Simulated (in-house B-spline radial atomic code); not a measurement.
## Ionising At⁸⁺ with different functionals

Computed with a B-spline radial code for spherical atoms: scalar-relativistic (spin-free X2C) Hamiltonian, Fermi nucleus of rms radius 5.53912 fm, spin-polarised at highest spin, spherical fractional occupations for the functionals, the average over the highest-spin determinants for Hartree-Fock. The ionisation energy is the difference of two self-consistent energies, [Xe] 4f14 5d9 → [Xe] 4f14 5d8, without Breit or QED terms; ε is the level of the shell that loses the electron (its least bound occupied spin orbital). There is no spin-orbit coupling in this Hamiltonian.

Hybrids are left out here: with spherical fractional occupations of an open shell their exact exchange keeps a self-interaction that integer-occupation calculations don't have.

```json
{"method": "Hartree-Fock", "rung": "Hartree-Fock", "ΔSCF (eV)": "150.99", "-ε(5d) (eV)": "152.11"}
{"method": "LDA VWN5", "rung": "LDA", "ΔSCF (eV)": "152.46", "-ε(5d) (eV)": "142.58"}
{"method": "LDA PW92", "rung": "LDA", "ΔSCF (eV)": "152.45", "-ε(5d) (eV)": "142.57"}
{"method": "LDA exchange-only", "rung": "LDA", "ΔSCF (eV)": "150.34", "-ε(5d) (eV)": "140.52"}
{"method": "PBE", "rung": "GGA", "ΔSCF (eV)": "152.12", "-ε(5d) (eV)": "142.29"}
{"method": "PBEsol", "rung": "GGA", "ΔSCF (eV)": "152.15", "-ε(5d) (eV)": "142.31"}
{"method": "BLYP", "rung": "GGA", "ΔSCF (eV)": "151.87", "-ε(5d) (eV)": "142.03"}
{"method": "RPBE", "rung": "GGA", "ΔSCF (eV)": "152.07", "-ε(5d) (eV)": "142.23"}
{"method": "PW91", "rung": "GGA", "ΔSCF (eV)": "152.23", "-ε(5d) (eV)": "142.38"}
{"method": "BP86", "rung": "GGA", "ΔSCF (eV)": "?", "-ε(5d) (eV)": "?"}
{"method": "AM05", "rung": "GGA", "ΔSCF (eV)": "152.22", "-ε(5d) (eV)": "142.35"}
{"method": "OLYP", "rung": "GGA", "ΔSCF (eV)": "152.63", "-ε(5d) (eV)": "142.79"}
{"method": "TPSS", "rung": "meta-GGA", "ΔSCF (eV)": "152.14", "-ε(5d) (eV)": "142.33"}
{"method": "SCAN", "rung": "meta-GGA", "ΔSCF (eV)": "152.49", "-ε(5d) (eV)": "142.77"}
{"method": "r2SCAN", "rung": "meta-GGA", "ΔSCF (eV)": "?", "-ε(5d) (eV)": "?"}
{"method": "revTPSS", "rung": "meta-GGA", "ΔSCF (eV)": "152.17", "-ε(5d) (eV)": "142.34"}
```

Task: What does BP86 give?

Result: ΔSCF 152.23 eV, and -ε(5d) = 142.37 eV.

Task: What does r2SCAN give?

Result: ΔSCF 152.52 eV, and -ε(5d) = 142.80 eV.

Task: How do they compare with the NIST value?

Result: NIST lists 149 eV ± 2.2 (tabulated theory, ground level to ground level). Errors run from +1.34 to +3.63 eV; all lie within about twice that uncertainty, so the table can't rank the methods. Hartree-Fock also lacks correlation.

Run times: 16 timed runs behind this took 0.31 to 0.6 s of wall time each (median 0.35 s), on one thread (processor not recorded).
